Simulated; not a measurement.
Gas-phase electronic energies from the program, PBE0-D4/def2-TZVP geometries. CCSD(T)/CBS adds triple-zeta CCSD(T) − MP2 to the extrapolated MP2 energy (def2 sets, frozen cores). Functionals use def2-TZVPP. B3LYP here is the variant with VWN-RPA as its local correlation; programs differ in this. One conformer a species, not always the lowest.

Reaction (isomerisation): `B[SiH](C)N=C` → `C=C([SiH3])BN`

```
   level  ΔE (kcal/mol)
B3LYP-D4          -39.8
 ωB97X-V          -38.0
```

Problem. What does CCSD(T)/CBS give? (Estimate.)

Solution. Computed: -40.1 kcal/mol. The listed levels differ from it by 0.3, 2.1 kcal/mol.

Largest T1 diagnostic among the species: 0.013.

In def2-TZVPP, CCSD(T) changes the Hartree–Fock value by −3.3 kcal/mol (the triples alone add −0.8 kcal/mol) and MP2 changes it by −4.9 kcal/mol.

CCSD(T)/CBS has its own doubt, a few kJ/mol and more with outer-core shells, so smaller differences from it don't rank the levels.

Wall-clock times of runs on species here (13 atoms): PBE0-D4/def2-TZVPP single point (2 runs), 2.6 to 3.3 s each; PBE0-D4/def2-TZVP vibrational analysis, 3.3 min. They ran on 4 threads of Arm Neoverse V1 or Arm Neoverse V2. The hosts were shared, and the program was a development build.
